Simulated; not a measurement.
Reactions of BFH$_{7}$NSi$_{2}$ (`B[SiH](N)[SiH2]F`).

Computed with an electronic-structure code on PBE0-D4/def2-TZVP structures; ΔE is electronic, products minus reactants. CCSD(T)/CBS is the MP2 limit (def2-TZVPP, def2-QZVPP) plus CCSD(T) − MP2 in def2-TZVPP, frozen cores. This one scheme is used for every species. Functionals use def2-TZVPP. For Ge outer-core shells are correlated without core-valence functions, which leaves a few kJ/mol of doubt a bond. Scalar relativity is left out up to krypton. Each species was taken in one conformer, which may not be the lowest. Close contacts that the SMILES don't draw, and that count in the energies: Cl···B 2.18 Å in `B[SiH](N)Cl`.

| reaction | r2SCAN-D4 (kcal/mol) | CCSD(T)/CBS(def2) (kcal/mol) |
| --- | --- | --- |
| `B[SiH](N)[SiH2]F` + `N#C[SiH2]Cl` → `B[SiH2]N` + `N#C[SiH](Cl)[SiH2]F` | 2.0 | 1.5 |
| `B[SiH](N)[SiH2]F` + `N[BH][GeH3]` → `[BH2][GeH2][BH]N` + `N[SiH2][SiH2]F` | -1.2 | -2.8 |
| `B[SiH](N)[SiH2]F` + `CC[SiH2]S` → `N[SiH2][SiH2]F` + `BC(C)[SiH2]S` | -7.5 | -7.8 |
| `B[SiH](N)[SiH2]F` + `OBF` → `BOBF` + `N[SiH2][SiH2]F` | -29.9 | -31.5 |
| `B[SiH](N)[SiH2]F` + NH₃ → `N[SiH2]F` + `B[SiH2]N` | -16.8 | -18.5 |
| `B[SiH](N)[SiH2]F` + `[SiH3]OP` → `F[SiH2]O[SiH3]` + `B[SiH](N)P` | -47.2 | -44.6 |
| `B[SiH](N)[SiH2]F` + `C=CC(=C)F` → `B/C=C(\F)C=C` + `N[SiH2][SiH2]F` | -13.3 | -12.6 |
| `B[SiH](N)[SiH2]F` + `C[SiH](F)Cl` → `B[SiH](N)Cl` + `C[SiH](F)[SiH2]F` | 1.7 | 3.7 |
| `B[SiH](N)[SiH2]F` + `O[SiH](O)F` → `O[SiH](F)O[SiH2]F` + `B[SiH2]N` | -29.8 | -32.2 |
| `B[SiH](N)[SiH2]F` + H₂O → `O[SiH2]F` + `B[SiH2]N` | -26.8 | -27.8 |

Largest T1 diagnostic: 0.016, for `B[SiH](N)P`.

Wall times of runs on species here (3 to 14 atoms): PBE0-D4/def2-TZVPP single point (25 runs), 0.2 to 4.6 s each; PBE0-D4/def2-TZVP vibrational analysis (23 runs), 0.8 s to 3.5 min each. They ran on 2 to 4 threads of various AMD EPYC, Arm Neoverse and Intel Xeon processors (where recorded). Some hosts were shared with other jobs. The program was a development build.
